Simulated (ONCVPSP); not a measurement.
**Plane-wave convergence, ONCV potential for Ra (Z = 88)**

Ra (Z = 88), optimised norm-conserving Vanderbilt (ONCV), made with ONCVPSP 4.0.1 (PBEsol, fully relativistic). Core [Xe] 4f14 5d10, reference 6s2 6p6 7s1 (charge +1). Waves: 6s+7s: rc 2.95 bohr, ncon 3, nbas 7, qcut 3.7 1/bohr, 2 projectors; 6p: rc 2.00 bohr, ncon 3, nbas 7, qcut 3.6 1/bohr, 2 projectors, debl 2 Ha; d scattering state at 0.33 Ha: rc 2.40 bohr, ncon 4, nbas 7, qcut 4.5 1/bohr, 2 projectors, debl 1 Ha. Local part: polynomial inside 1.25 bohr (lpopt 5, dvloc0 1 Ha). Core correction: Teter function, fcfact 5.75, rcfact 1.4.

Open shells are filled in proportion to 2j + 1.

In the d channel the program set the typed energies aside and used 0.050, 1.050 Ha (j = l + 1/2; the other j can differ).

**Question.** For each optimised wave give the share of its norm inside rc, the residual kinetic energy above qcut (Ha) and the cutoffs (Ha) for errors of 10, 1, 0.1 and 0.01 mHa per electron.

**Answer.**

```
               wave  norm inside rc  residual KE  10 mHa  1 mHa  0.1 mHa  0.01 mHa
                 6s           0.977      4.3e-06     1.6    3.4      5.2       6.7
                 7s           0.140      1.7e-05     1.6    4.3      5.8       8.3
           6p j=3/2           0.447      4.1e-03     4.9   20.0     43.4      89.7
p projector 2 j=3/2           0.090      8.4e-03     6.2   13.7     35.7      70.4
           6p j=1/2           0.600      3.9e-03     3.4   23.5     51.9      99.4
p projector 2 j=1/2           0.087      7.0e-03     4.5   14.3     38.0      49.6
d projector 1 j=5/2           0.104      2.0e-06     2.2    3.2      6.5       8.8
d projector 2 j=5/2           0.130      1.1e-03     3.3   11.0     36.8      43.0
d projector 1 j=3/2           0.237      3.1e-06     2.4    3.5      6.5       8.9
d projector 2 j=3/2           0.129      1.2e-03     3.5   11.6     37.1      43.4
```

The occupied waves need 24 Ha and 52 Ha for 1 and 0.1 mHa. Note: ghosts flagged at negative energy: s at -128.7 eV, p3/2 at -2.67 eV; GHOST(+) flagged for p1/2 at 29.8 eV, d5/2 at 47.7 eV, d3/2 at 50.6 eV. A true bound ghost makes a file unfit for plane-wave use. 1 of 4 tests not solved or not reliable.

Cost: the ONCVPSP run behind this took 7 s (wall time) on one thread (processor not recorded).
